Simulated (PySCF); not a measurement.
Finite-field polarisability of Hg²⁺ (mercury, charge +2)

[Xe] 4f14 5d10, closed-shell 1S. All numbers are calculated (PySCF 2.14, scalar relativity by spin-free X2C-1e, in ANO-RCC-VTZP (8s7p5d3f1g, 84 functions)). Frozen: [Xe] 4f14. Energy changes in a uniform field (μhartree):

```tsv
axis	F (au)	HF	MP2	CCSD	CCSD(T)
x	0.0054	-101.366	-105.534	-104.730	-105.409
x	0.0108	-405.516	-422.200	-418.986	-421.702
```

Task: Derive α along x at CCSD(T) from the two fields.

Result: With ΔE = −αF²/2 − γF⁴/24, α = −(16 ΔE(F) − ΔE(2F))/(6F²) = 7.229 bohr³.

Task: And the mean polarisability at each level?

Result: HF 6.952, MP2 7.238, CCSD 7.183, CCSD(T) 7.229 bohr³.

The basis has no added diffuse functions, which lowers α.
